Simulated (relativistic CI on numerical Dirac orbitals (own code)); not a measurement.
## Radial parameters of Ra87+

Calculated at this level of theory: Dirac equation for one electron, model QED (radiative potential, 1s self-energy scaled to tabulated hydrogen-like ionisation energies) (own radial code, finite nucleus).

Slater integrals F^k, G^k are unscaled and averaged over j, outside the closed core (none); ζ comes from projecting the Hamiltonian with its Breit term on Σ l·s of the shell.

- 2p: ζ(2p) = 1.9825e+07 cm⁻¹; <r>(2p) = 0.05147, <r^2>(2p) = 0.003255 (bohr units).
- 3p: ζ(3p) = 5.912e+06 cm⁻¹; <r>(3p) = 0.1312, <r^2>(3p) = 0.02007 (bohr units).
- 3d: ζ(3d) = 932110 cm⁻¹; <r>(3d) = 0.1152, <r^2>(3d) = 0.01526 (bohr units).

Averages of the first 10 configurations, taken without configuration mixing, which lowers the lowest level and can move excited configurations by several eV; other configurations of the list can lie among them:

```
Configuration  Parity  States  Average energy above the lowest level (eV)
           1s    even       2                                           0
           2s    even       2                                       88250
           2p     odd       6                                       90652
           3s    even       2                                      105716
           3p     odd       6                                      106432
           3d    even      10                                      106970
           4s    even       2                                      111669
           4p     odd       6                                      111968
           4d    even      10                                      112194
           4f     odd      14                                      112276
```

Timing: a run of the calculation behind this took 1.1 s of wall time on one thread (processor not recorded).
